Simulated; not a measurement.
ZnMe(nPr) (C₄H₁₀Zn). Total charge 0; singlet. Geometry PBE-D4/def2-SVP.

```tsv
atom	x (Å)	y (Å)	z (Å)
Zn1	1.151	1.020	0.537
C2	2.956	1.664	0.897
H3	3.580	1.657	-0.022
H4	3.469	1.032	1.652
H5	2.945	2.704	1.284
C6	-0.663	0.375	0.176
C7	-0.745	-0.996	-0.516
C8	-2.180	-1.464	-0.780
H9	-1.190	1.140	-0.440
H10	-1.221	0.344	1.140
H11	-0.222	-1.764	0.096
H12	-0.192	-0.969	-1.482
H13	-2.722	-0.742	-1.428
H14	-2.211	-2.455	-1.280
H15	-2.753	-1.546	0.167
```

Q: Estimate the orbital energies around the gap (eV) with HF/def2-TZVP, PBE-D4/def2-SVP, BLYP-D4/def2-TZVP, PBE0-D4/def2-SVP, PBE0-D4/def2-TZVP.

A: 
| orbital | HF/def2-TZVP | PBE-D4/def2-SVP | BLYP-D4/def2-TZVP | PBE0-D4/def2-SVP | PBE0-D4/def2-TZVP |
| --- | --- | --- | --- | --- | --- |
| HOMO−5 | -14.03 | -8.78 | -8.82 | -10.34 | -10.42 |
| HOMO−4 | -13.86 | -8.60 | -8.66 | -10.16 | -10.23 |
| HOMO−3 | -12.58 | -7.77 | -7.79 | -9.19 | -9.24 |
| HOMO−2 | -12.34 | -7.42 | -7.50 | -8.84 | -8.91 |
| HOMO−1 | -11.26 | -7.14 | -7.21 | -8.40 | -8.50 |
| HOMO | -9.43 | -5.57 | -5.57 | -6.73 | -6.81 |
| LUMO | 2.25 | -0.26 | -0.65 | 0.44 | 0.04 |
| LUMO+1 | 2.29 | 0.56 | -0.56 | 1.49 | 0.13 |
| LUMO+2 | 2.30 | 0.79 | -0.44 | 1.75 | 0.25 |
| LUMO+3 | 3.59 | 1.52 | 0.67 | 2.39 | 1.43 |
| LUMO+4 | 4.67 | 2.35 | 1.44 | 3.26 | 2.25 |
| LUMO+5 | 5.45 | 2.35 | 1.84 | 3.30 | 2.71 |

Cost: 5 timed runs behind this (inputs of 15 atoms) needed 0.7 to 1.8 s of wall time each (median 1.1 s), on 4 threads of Intel Xeon 6975P-C. For example: PBE-D4/def2-SVP single point, 0.7 s; PBE0-D4/def2-SVP single point, 0.9 s; BLYP-D4/def2-TZVP single point, 1.1 s; PBE0-D4/def2-TZVP single point, 1.8 s. Each time covers all that its run computed. The hosts were shared, so the times are rough. The program was a development build.
